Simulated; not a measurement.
Mc, configuration [Rn] 5f14 6d9 7s2 7p4 (a chosen configuration; the ground configuration is not known). All-electron calculation, scalar-relativistic Kohn-Sham, LDA (Slater exchange, Perdew-Wang correlation), spin-polarised, spherical densities, finite nucleus; open shells are filled with parallel spins first (spin-orbit coupling, left out, can overturn this in heavy ions); Fermi nuclear charge, rms radius 6.1 fm (estimated from 0.836 A^(1/3) + 0.57 fm). Program: a radial shooting solver on a logarithmic mesh with Libxc functionals. Some entries of the table are withheld. Estimate them.

orbital  occ.  eigenvalue (hartree)  <1/r> (bohr^-1)  r(max) (bohr)
1s up       1             -7596.356            201.0       0.004883
1s down     1             -7596.355            201.0       0.004883
2s up       1             -1568.002            47.43        0.03249
2s down     1             -1568.000            47.43        0.03249
2p up       3             -1154.603            32.56        0.03071
2p down     3             -1154.600            32.56        0.03071
3s up       1             -423.3440            16.75        0.09464
3s down     1             -423.3425            16.75        0.09464
3p up       3             -313.5094            12.76         0.1042
3p down     3             -313.5079            12.76         0.1042
3d up       5             -250.5078            11.41        0.08664
3d down     5             -250.5059            11.41        0.08664
4s up       1             -122.8504            7.302         0.2101
4s down     1             -122.8481            7.302         0.2101
4p up       3             -87.35593            5.819         0.2378
4p down     3             -87.35369            5.819         0.2378
4d up       5             -63.43445            5.187         0.2408
4d down     5             -63.43197            5.187         0.2408
4f up       7             -41.71967            4.817         0.2022
4f down     7             -41.71731            4.818         0.2022
5s up       1             -33.03336            3.476         0.4169
5s down     1             -33.02888            3.476         0.4169
5p up       3             -21.09540            2.800         0.4818
5p down     3             -21.09099            2.800         0.4818
5d up       5             -12.28132            2.395         0.5290
5d down     5             -12.27632            2.395         0.5290
6s up       1              -6.67089            1.607         0.8165
6s down     1              -6.65657            1.609         0.8162
5f up       7              -4.28736            1.974         0.5770
5f down     7              -4.27993            1.975         0.5770
6p up       3                   (1)            1.236         0.9925
6p down     3                   (2)            1.237         0.9918
6d up       5              -0.93928           0.8968          1.245
6d down     4              -0.90941           0.8999          1.243
7s up       1              -0.78009           0.6421          1.784
7s down     1              -0.74276           0.6442          1.778
7p up       3              -0.21178           0.4123          2.536
7p down     1              -0.17531           0.4042          2.544

Answer. 
(1) 6p up eigenvalue (hartree): -3.32709
(2) 6p down eigenvalue (hartree): -3.30516

The calculation behind this took 0.34 s (wall time) on one thread (processor not recorded).
